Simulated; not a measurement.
Species: the francium ion Fr82+. Configuration: [He] 2s2 2p1.

Calculated with a radial shooting solver on a logarithmic mesh with Libxc functionals: Dirac Kohn-Sham, PBE, spin-unpolarised, spherical densities, finite nucleus; open shells are shared between the two j in proportion to 2j + 1; Fermi nuclear charge, rms radius 5.6951 fm.

Energy parts (eV):
| part | energy |
|---|---|
| total | -313028.05 |
| kinetic | 403402.03 |
| electron-nucleus | -722883.67 |
| Hartree | 9162.72 |
| exchange-correlation | -2709.12 |

Orbitals (lengths in bohr, moments of r in powers of bohr; <r^-3> diverges for s and p1/2; r(90%) holds 90 % of the orbital's charge):
orbital      occ.  eigenvalue (eV)  <r^-3>      <r^2>  r(90%)  <1/r>
1s1/2           2        -111865.0       -  0.0003036  0.0272  111.5
2s1/2           2        -27775.95       -   0.004230  0.0932  28.96
2p1/2    0.333333        -27454.48       -   0.002894  0.0804  28.85
2p3/2    0.666667        -24260.86   31880   0.003917  0.0918  22.25

The highest occupied level is 2p3/2 at -24261 eV. The density falls to 0.001 e/bohr^3 at r = 0.25 bohr. Summed over all electrons, <r^2> = 0.01264 bohr^2, which gives a Langevin (diamagnetic) susceptibility term of -0.01 x 10^-6 cm^3/mol. For comparison, the ionisation energy in NIST's Atomic Spectra Database is 27590 eV (theoretical). In exact Kohn-Sham theory the highest level is minus the ionisation energy, but local and semilocal functionals leave it too shallow, through self-interaction and a potential that decays too fast; potentials with the right tail come closer.

Beside tabulated values, note that spin-unpolarised runs miss the spin-polarisation part of the exchange energy of open shells.

Time and hardware: the run behind this took 0.02 s of wall time on one thread (processor not recorded).
